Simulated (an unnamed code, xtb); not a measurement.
## Ranking isomers of C5H5F2+

5 gas-phase structures of C5H5F2+, from a drawn sample of its isomers (lower ones may exist). Each was relaxed with GFN2-xTB; where two conformers were screened, the lower at r2SCAN-D4/def2-SVP is listed:

A. `C#C[C+](C)C(F)F`, a singlet
B. `FC[C@H](F)c1c[cH+]1`, a singlet
C. `FCC[c+]1cc1F`, a singlet
D. `CCc1c(F)[c+]1F`, a singlet
E. `C[c+]1cc1C(F)F`, a singlet

Question: Which do you expect lowest at r2SCAN-D4/def2-SVP, and how would the others follow?

Answer: Calculated order at r2SCAN-D4/def2-SVP: E (0.000), C (0.467), D (0.539), B (0.663), A (1.089) eV.

Energies above the lowest of each column, in eV; the last columns are at PBE0-D3(BJ)/def2-SVP geometries and were run for some of them only (a dash: not run or not comparable):

| structure | GFN2-xTB | HF/STO-3G | r2SCAN-D4/def2-SVP | PBE0-D3(BJ)/def2-SVP | CCSD(T)/def2-SVP + ΔMP2/def2-TZVPP |
| --- | --- | --- | --- | --- | --- |
| E | 0.000 | 0.134 | 0.000 | 0.000 | 0.000 |
| C | 0.310 | 0.308 | 0.467 | 0.467 | 0.479 |
| D | 0.511 | 0.000 | 0.539 | 0.568 | 0.704 |
| B | 0.529 | 0.747 | 0.663 | 0.664 | – |
| A | 0.454 | 1.711 | 1.089 | – | – |

CCSD(T)/def2-SVP + ΔMP2/def2-TZVPP puts E lowest of those it was run on; HF/STO-3G picks D. Flexible structures stand in one conformer each, not always the lowest. Frequencies (GFN2-xTB) were run for C, D, E alone. ΔMP2 is the change of the MP2 energy from the smaller to the larger basis.

Over these structures GFN2-xTB departs from r2SCAN-D4/def2-SVP by 0.178 eV on average once a common shift is removed. The r2SCAN-D4/def2-SVP energy: about 1.8 s on a shared host (unnamed code).

Hardware used for the timed runs behind this: 2 threads of Intel Xeon at 2.7 GHz. The machines were shared with other jobs. The unnamed code was a development build.
